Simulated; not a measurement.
# Energy profile

The step: Si₄H₁₀ ([SiH3][SiH]([SiH3])[SiH3]) + CH₆OSi ([CH3][O][SiH3]) → Si₅H₁₂ ([SiH3][Si]([SiH3])([SiH3])[SiH3]) + CH₄O ([CH3][OH]); bonds formed: Si1–Si5, O2–H4; bonds broken: Si1–O2, H4–Si5 (atoms numbered as in the saddle structure below).

```
23
angstrom
Si 0.2642 2.0346 -0.5628
O 0.9813 0.8242 -1.7342
C 2.2731 0.9334 -2.3737
H 0.7592 -0.0177 -1.1923
Si -0.5245 -0.4945 0.4909
Si -2.6653 -1.0912 -0.2175
Si 0.6092 -2.5046 0.8674
Si -0.7681 0.4218 2.6203
H 0.7549 3.1349 -1.4569
H -1.1973 2.2588 -0.4794
H 1.0264 2.2007 0.6956
H 2.3786 1.9625 -2.7075
H 2.2848 0.2558 -3.2246
H 3.0598 0.6808 -1.6627
H -3.4794 0.1296 -0.4889
H -3.4117 -1.9148 0.7758
H -2.6013 -1.8697 -1.4886
H 0.7823 -3.2594 -0.4096
H 1.9793 -2.2351 1.3954
H -0.0682 -3.4185 1.8317
H 0.5613 0.5494 3.2843
H -1.6536 -0.3767 3.5135
H -1.3450 1.7958 2.5237
```

Electronic energies by CCSD(T) at an estimated basis limit (MP2 extrapolated from triple and quadruple zeta, plus CCSD(T) − MP2 in triple zeta), on PBE0-D4/def2-TZVP structures; CH$_{16}$OSi$_{5}$, closed shell; no counterpoise correction. Computed with an electronic-structure code (basis: def2-TZVPP and def2-QZVPP); correlated methods freeze the cores. Extrapolation: Hartree–Fock as exp(−7.88 √X), correlation as X^−2.97.

Task: Give the profile in kJ/mol, counted from the separated reactants. (Judge from chemistry; the value comes from the calculation.)

Result: Computed:
```csv
point,kJ/mol
"separated: CH$_{6}$OSi (linked as [CH3][O][SiH3]; Si1, O2, C3, H9, H10, H11, H12, H13, H14; singlet) + Si$_{4}$H$_{10}$ (linked as [SiH3][SiH]([SiH3])[SiH3]; H4, Si5, Si6, Si7, Si8, H15, H16, H17, H18, H19, H20, H21, H22, H23; singlet)",0.0
start structure,-17.5
saddle,191.9
end structure,45.6
"separated: Si$_{5}$H$_{12}$ (linked as [SiH3][Si]([SiH3])([SiH3])[SiH3]; Si1, Si5, Si6, Si7, Si8, H9, H10, H11, H15, H16, H17, H18, H19, H20, H21, H22, H23; singlet) + CH$_{4}$O (linked as [CH3][OH]; O2, C3, H4, H12, H13, H14; singlet)",65.4
```

No T1 diagnostic of these runs exceeds 0.014.

For scale, one of the runs: CCSD(T)/def2-TZVPP, 496 basis functions, launched by `dft run in.yaml --threads 4 --pin off --events-out ev --progress --plain --max-ram 46080MiB --backend cuda --devices 0, --max-vram 37GiB`. Time: 35 s of wall clock on 4 CPU threads of an AMD EPYC 7R13 and a share of one NVIDIA H100; the host was shared. Peak host memory: 1.3 GiB.
